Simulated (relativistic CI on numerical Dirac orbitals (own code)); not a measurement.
## Slater and spin-orbit integrals, Og⁴¹⁺

Computed by Dirac-Coulomb-Breit CI, separate exchange-only KLI orbitals for each configuration, QED by a radiative potential, unscaled Slater integrals (own radial code, finite nucleus).

Slater integrals F^k, G^k are unscaled and averaged over j, outside the closed core [Kr] 4d10 4f14; ζ comes from projecting the Hamiltonian with its Breit term on Σ l·s of the shell.

- 5s2.5p6.5d9: ζ(5d) = 166920 cm⁻¹; <r>(5d) = 0.4859, <r^2>(5d) = 0.266 (bohr units).
- 5s2.5p6.5d8.5f: F^2(5d,5d) = 212040, F^4(5d,5d) = 146970, ζ(5d) = 167170, F^2(5d,5f) = 204820, F^4(5d,5f) = 140540, G^1(5d,5f) = 250880, G^3(5d,5f) = 162760, G^5(5d,5f) = 119750, ζ(5f) = 32016 cm⁻¹; <r>(5d) = 0.4858, <r^2>(5d) = 0.2659, <r>(5f) = 0.5062, <r^2>(5f) = 0.2908 (bohr units).
- 5s2.5p5.5d10: ζ(5p) = 1.8698e+06 cm⁻¹; <r>(5p) = 0.4436, <r^2>(5p) = 0.2217 (bohr units).

(1) Give the Racah parameters of the d shell in 5s2.5p6.5d8.5f.

Averages of the first 10 configurations, taken without configuration mixing, which lowers the lowest level and can move excited configurations by several eV; other configurations of the list can lie among them:

```
    Configuration  Parity  States  Average energy above the lowest level (eV)
      5s2.5p6.5d9    even      10                                        22.3
   5s2.5p6.5d8.5f     odd     630                                       284.8
     5s2.5p5.5d10     odd       6                                       372.7
   5s2.5p6.5d8.6s    even      90                                       332.3
   5s2.5p6.5d8.5g    even     810                                       537.5
   5s2.5p5.5d9.5f    even     840                                       633.1
      5s.5p6.5d10    even       2                                       735.7
5s2.5p6.5d7.5f.6s     odd    3360                                       596.1
   5s2.5p6.5d8.6p     odd     270                                       492.5
   5s2.5p5.5d9.5g     odd    1080                                       886.1
```

## Answers

(1) B = F²/49 − 5F⁴/441 = 2661 cm⁻¹ and C = 35F⁴/441 = 11664 cm⁻¹.

Time and hardware: the run behind this took 4.2 s of wall time on one thread of Intel Xeon Platinum 8375C (Ice Lake). The host was shared, so the time is rough.
